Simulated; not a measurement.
Sum of <r^2> over all electrons (bohr^2) across the periodic table, neutral atoms in their NIST ground configurations, period by period with the f blocks last; some elements are not shown. Calculated with a radial shooting solver on a logarithmic mesh with Libxc functionals: Dirac Kohn-Sham, PBE, spin-unpolarised, spherical densities, finite nucleus; open shells fill j = l - 1/2 first; Fermi nuclear charge, rms radius of each element as measured or else 0.836 A^(1/3) + 0.57 fm.

He 2.51
Li 19.1  Be 16.8  B 16.4  C 14.7  N 13.1  O 11.8  F 10.7  Ne 9.83
Mg 28.2  Al 33.2  Si 32.7  P 31.1  S 29.4  Cl 27.7  Ar 26.2
K 48.7  Ca 52.8  Sc 50.0  Ti 47.2  V 44.7  Cr 39.7  Mn 40.5  Fe 38.7  Co 37.1  Ni 35.6  Cu 31.6  Zn 33.0  Ga 40.0  Ge 41.3  As 41.4  Se 40.9  Br 40.1  Kr 39.2
Rb 63.4  Sr 69.6  Zr 65.9  Nb 60.1  Mo 57.6  Tc 59.0  Ru 53.4  Rh 51.6  Pd 45.2  Ag 48.4  Cd 50.6  In 58.3  Sn 60.5  Sb 61.7  Te 61.9  I 61.6  Xe 61.0
Cs 88.5  Ba 96.8  Lu 73.9  Hf 72.7  Ta 71.1  W 69.5  Re 68.1  Os 66.6  Ir 65.3  Pt 61.6  Au 60.2  Hg 61.4  Tl 68.2  Pb 70.7  Bi 74.1  Po 75.6  At 76.3  Rn 76.5
Fr 101  Ra 110  Lr 96.6  Rf 87.7  Db 86.5  Sg 85.1  Bh 84.3  Hs 83.2
La 95.3  Ce 93.2  Pr 90.3  Nd 88.3  Pm 86.3  Sm 84.5  Eu 82.8  Gd 82.6  Tb 79.6  Dy 78.0  Ho 76.6  Er 75.2  Tm 73.8  Yb 72.5
Ac 111  Th 110  Pa 107  U 105  Np 103  Pu 98.4  Am 96.5  Cm 97.5  Bk 92.9  Cf 91.2  Es 89.6  Fm 88.1  Md 86.6  No 85.1

Time and hardware: 105 timed runs behind this needed 0.03 to 3.4 s of wall time each (median 0.14 s), on one thread (processor not recorded).
